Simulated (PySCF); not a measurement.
HOMO energy and vertical ionisation energy

ωB97X-D3(BJ)/ma-def2-TZVP single points (PySCF) on relaxed neutral molecules. The ionisation energy is the difference of two SCF energies at the neutral's structure.

```json
{"molecule": "pyrrole, `c1cc[nH]c1` (C4H5N)", "−ε(HOMO) / eV": "8.40", "vertical ionisation energy / eV": "8.28"}
{"molecule": "1-aminopiperidine, `NN1CCCCC1` (C5H12N2)", "−ε(HOMO) / eV": "8.77", "vertical ionisation energy / eV": "8.46"}
{"molecule": "`c1c[nH]cn1` (C3H4N2)", "−ε(HOMO) / eV": "9.00", "vertical ionisation energy / eV": "8.94"}
{"molecule": "cyclobutylamine, `NC1CCC1` (C4H9N)", "−ε(HOMO) / eV": "9.25", "vertical ionisation energy / eV": "?"}
{"molecule": "`c1ccnnc1` (C4H4N2)", "−ε(HOMO) / eV": "9.41", "vertical ionisation energy / eV": "9.17"}
{"molecule": "pyrazole, `c1cn[nH]c1` (C3H4N2)", "−ε(HOMO) / eV": "9.59", "vertical ionisation energy / eV": "9.51"}
{"molecule": "1,2,3-triazine, `c1cnnnc1` (C3H3N3)", "−ε(HOMO) / eV": "10.04", "vertical ionisation energy / eV": "9.93"}
{"molecule": "propiolamide, `C#CC(N)=O` (C3H3NO)", "−ε(HOMO) / eV": "10.48", "vertical ionisation energy / eV": "10.33"}
{"molecule": "1,3,5-triazine, `c1ncncn1` (C3H3N3)", "−ε(HOMO) / eV": "10.63", "vertical ionisation energy / eV": "10.63"}
```

**Question.** Fit a straight line to the complete rows and predict the ionisation energy of cyclobutylamine, `NC1CCC1` (C4H9N).

**Answer.** IE = -0.638 + 1.053·(−ε) (8 points, rms 0.08 eV, correlation 0.994). At 9.25 this gives 9.10 eV; the calculation itself gave 9.17 eV, so the fit is off by 0.07.

(cyclobutylamine) Run with `OMP_NUM_THREADS=1 python redox_run.py task.json out` on 1 thread of AMD EPYC 9R45 96-Core, a shared host. Structures, frequencies and single points: 6.4 min of wall time.
